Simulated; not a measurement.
Reactions of C$_{3}$H$_{11}$BSi, SMILES `BC[SiH2]CC`.

Gas-phase electronic energies from the program, PBE0-D4/def2-TZVP geometries. CBS: MP2 limit from def2 TZ/QZ plus the TZ coupled-cluster correction, frozen cores. This one scheme is used for every species, atoms too. DFT in def2-TZVPP. No spin–orbit coupling; open shells (•) take unrestricted orbitals. Spin–orbit coupling would lower the free atoms: a little for B, C, Si. For Ga outer-core shells are correlated without core-valence functions, so the limit isn't a true one: a few kJ/mol of doubt a bond, and 10 to 20 or more in all where bonds break to atoms. Scalar relativity is left out up to krypton. Each species was taken in one conformer, which may not be the lowest.

```tsv
reaction	CCSD(T)/CBS(def2) (kcal/mol)
`BC[SiH2]CC` + H₂S → `CC[SiH2]S` + `BC`	-10.3
`BC[SiH2]CC` → B• + 3 C• + 11 H• + Si•	1398.2
`BC[SiH2]CC` → `BC` + `CC[SiH]`	?
`BC[SiH2]CC` + `[SiH3]S` → `CCS[SiH3]` + `BC[SiH3]`	10.0
`BC[SiH2]CC` + `CB(O)S` → `BB(C)O` + `CC[SiH2]CS`	?
`BC[SiH2]CC` + `[CH3][GaH][CH3]` → `B[CH2][GaH][CH3]` + `CC[SiH2]C`	?
`BC[SiH2]CC` + `F[SiH2]C(F)S` → `BC(F)[SiH2]F` + `CC[SiH2]CS`	5.7
`BC[SiH2]CC` → `BC[SiH3]` + `C=C`	33.5
`BC[SiH2]CC` + H₂ → `BC[SiH3]` + `CC`	-6.0
`BC[SiH2]CC` + `OB[SiH](F)[AlH2]` → `BC[SiH2]BO` + `CC[SiH](F)[AlH2]`	0.0
```

Task: Fill in the missing values. (Best estimate.)

Result: Computed: `BC[SiH2]CC` → `BC` + `CC[SiH]`: +60.4 kcal/mol; `BC[SiH2]CC` + `CB(O)S` → `BB(C)O` + `CC[SiH2]CS`: +43.0 kcal/mol; `BC[SiH2]CC` + `[CH3][GaH][CH3]` → `B[CH2][GaH][CH3]` + `CC[SiH2]C`: -4.9 kcal/mol.

Largest T1 diagnostic: 0.014, for `OB[SiH](F)[AlH2]`.

Wall-clock times of runs on species here (2 to 16 atoms): PBE0-D4/def2-TZVPP single point (22 runs), 0.05 to 7.5 s each on 2 to 4 threads, plus one NVIDIA H100 GPU for one of the runs; PBE0-D4/def2-TZVP vibrational analysis (16 runs), 0.15 s to 6.6 min each on 2 to 4 threads. They ran on various AMD EPYC, Arm Neoverse and Intel Xeon processors (where recorded). Some hosts and some GPUs were shared with other jobs. The program was a development build.
